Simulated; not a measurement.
Values are calculated unless marked as measured or tabulated.
Co XIV, configuration [Ne] 3s2 3p2 (the NIST ground configuration).

Code: a radial shooting solver on a logarithmic mesh with Libxc functionals. Model: non-relativistic Kohn-Sham, LB94 model potential, spin-polarised, spherical densities, point nucleus; open shells are filled with parallel spins first.

Energy parts (hartree):
| part | energy |
|---|---|
| kinetic | 1309.95890 |
| electron-nucleus | -2898.72420 |
| Hartree | 329.02158 |
(The LB94 potential has no energy functional, so no total or exchange-correlation energy is given.)

Orbitals (lengths in bohr, moments of r in powers of bohr; r(max) is where P^2 peaks; r(90%) holds 90 % of the orbital's charge):
orbital  occ.  eigenvalue (hartree)     <r^2>   r(max)       <r^4>  r(90%)
1s down     1             -294.0263  0.004316  0.03750  0.00004738   0.101
1s up       1             -294.0167  0.004317  0.03750  0.00004742   0.101
2s up       1             -47.98346   0.07688   0.2154     0.01011   0.394
2s down     1             -47.97572   0.07714   0.2156     0.01016   0.395
2p up       3             -43.82554   0.06074   0.1721    0.007319   0.363
2p down     3             -43.78646   0.06100   0.1724    0.007375   0.364
3s up       1             -16.20767    0.5154   0.6230      0.3921   0.980
3s down     1             -16.06724    0.5121   0.6196      0.3888   0.979
3p up       2             -14.90865    0.5086   0.6084      0.3964   0.987
3p down     0             -14.78497    0.5038   0.6037      0.3912   0.984
3d up       0             -12.92879    0.4378   0.5080      0.3270   0.947
3d down     0             -12.87330    0.4284   0.4979      0.3150   0.937
4s up       0              -8.15094     1.915    1.302       5.056    1.84
4s down     0              -8.08160     1.932    1.306       5.143    1.85

The highest occupied level is 3p up at -405.69 eV. For comparison, the ionisation energy in NIST's Atomic Spectra Database is 410 eV (semi-empirical). In exact Kohn-Sham theory the highest level is minus the ionisation energy, but local and semilocal functionals leave it too shallow, through self-interaction and a potential that decays too fast; potentials with the right tail come closer. Spin moment in Bohr magnetons: 2. Summed over all electrons, <r^2> = 2.573 bohr^2, which gives a Langevin (diamagnetic) susceptibility term of -2.04 x 10^-6 cm^3/mol. The density falls to 0.001 e/bohr^3 at r = 1.62 bohr. The electron density at the nucleus is 1.346e+04 e/bohr^3.

The run behind this took 0.13 s of wall time on one thread (processor not recorded).
